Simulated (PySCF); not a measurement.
**Steps of a relaxation of [Pr(CO3)]+**

[Pr(CO3)]+ (singlet in the valence; each metal's 4f electrons, 2 of them, lie in its core potential, out of spins and levels). PySCF 2.14.0, RKS PBE0, Pr lcecp-1-SVP with ECP48, O def2-SVP, C def2-SVP; non-relativistic Hamiltonian with scalar-relativistic core potentials where named; density fitting; no spin-orbit coupling. Origin of the start: template. Columns: position (Å) and force (eV/Å). Energies are counted from the last step; some of the 8 steps are shown. Forces carry noise of the integration grid, about 0.01 to 0.03 eV/Å.

Run from Python with OMP_NUM_THREADS=2. Where DIIS fails, smearing, a level shift and second-order steps follow.
It took 22 s on 2 threads of Arm Neoverse V1, with other jobs on the host, from the converged density of the start.

```xyz
5
step 0  E = 2.459 eV
Pr    0.0000    0.0000   -0.8762     0.00    0.00    6.03
O     1.1000    0.0000    1.4077     0.44    0.00   -4.13
O    -1.1000    0.0000    1.4077    -0.44    0.00   -4.13
C     0.0000    0.0000    2.0877     0.00    0.00    5.51
O     0.0000    0.0000    3.3377     0.00    0.00   -3.28
```

```xyz
5
step 2  E = 0.203 eV
Pr    0.0000    0.0000   -0.4942     0.00    0.00   -1.85
O     1.0954    0.0000    1.2201     0.08    0.00    2.20
O    -1.0954    0.0000    1.2201    -0.08    0.00    2.20
C     0.0000    0.0000    2.1367     0.00    0.00   -4.72
O     0.0000    0.0000    3.2816     0.00    0.00    2.18
```

```xyz
5
step 5  E = 0.000 eV
Pr    0.0000    0.0000   -0.5164     0.00    0.00   -0.11
O     1.0985    0.0000    1.2605     0.00    0.00    0.09
O    -1.0985    0.0000    1.2605     0.00    0.00    0.09
C     0.0000    0.0000    2.0922     0.00    0.00    0.07
O     0.0000    0.0000    3.2675     0.00    0.00   -0.14
```

**Question.** Where does the relaxation end?

**Answer.** It converges at step 7 in C2v:
```xyz
5
step 7  E = 0
Pr    0.0000    0.0000   -0.5184
O     1.0984    0.0000    1.2622
O    -1.0984    0.0000    1.2622
C     0.0000    0.0000    2.0922
O     0.0000    0.0000    3.2664
```

**Question.** How did the contacts change?

**Answer.** 
| contact | start (Å) | end (Å) |
| --- | --- | --- |
| Pr1–O2 (CO3) | 2.535 | 2.092 |


An lcecp potential fixes the number of 4f electrons, so in runs with it no electron can move into or out of that shell.
